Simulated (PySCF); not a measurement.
## Two-component Hartree-Fock for Po⁴⁺ (polonium, charge +4)

Start: [Xe] 4f14 5d10 6s2. Calculated with PySCF 2.14 in x2c-TZVPPall-2c: generalised Hartree-Fock with the X2C-1e Hamiltonian and a Gaussian nucleus; one run each with spin-orbit coupling (SO) switched off, then screened by Boettger's factors.

```
spinor shell  electrons  ε, spin-free (eV)  ε, screened SO (eV)  weight of nominal j (screened SO)  rms radius, screened SO (bohr)
       1s1/2          2           -93686.2             -93641.4                              1.000                          0.0175
       2s1/2          2           -17106.0             -17091.9                              1.000                          0.0706
       2p1/2          2           -14621.9             -16405.9                              1.000                          0.0596
       2p3/2          4           -14621.9             -13945.0                              1.000                          0.0681
       3s1/2          2            -4258.2              -4253.6                              1.000                           0.180
       3p1/2          2            -3540.7              -3944.2                              1.000                           0.172
       3p3/2          4            -3540.7              -3384.0                              1.000                           0.189
       3d3/2          4            -2815.9              -2884.6                              1.000                           0.165
       3d5/2          6            -2815.9              -2766.6                              1.000                           0.170
       4s1/2          2            -1062.6              -1061.1                              1.000                           0.393
       4p1/2          2            -823.54              -924.87                              1.000                           0.396
       4p3/2          4            -823.54              -783.94                              1.000                           0.431
       4d3/2          4            -547.03              -562.67                              1.000                           0.437
       4d5/2          6            -547.03              -535.65                              1.000                           0.448
       4f5/2          6            -242.28              -245.06                              1.000                           0.465
       4f7/2          8            -242.28              -239.11                              1.000                           0.467
       5s1/2          2            -237.75              -237.53                              1.000                           0.865
       5p1/2          2            -167.06              -187.14                              1.000                           0.924
       5p3/2          4            -167.06              -159.29                              1.000                            1.01
       5d3/2          4            -82.968              -85.232                              1.000                            1.21
       5d5/2          6            -82.968              -81.416                              1.000                            1.25
       6s1/2          2            -57.020              -57.039                              1.000                            2.03
```

```
   quantity     spin-free   screened SO
E (hartree)  -22171.87295  -22216.54249
        M_J             0             0
       ⟨J²⟩         0.000         0.000
       ⟨L²⟩         0.000         0.215
       ⟨S²⟩         0.000         0.215
```

Breit and QED terms are absent; they matter most for the inner s and p1/2 levels.

Densities and radii are taken from the X2C orbitals without a picture-change correction, which distorts them close to the nucleus.

Without spin-orbit coupling the j labels of p, d and f shells carry no meaning; the spin-free column gives the mean over the occupied spinors of each nl shell.
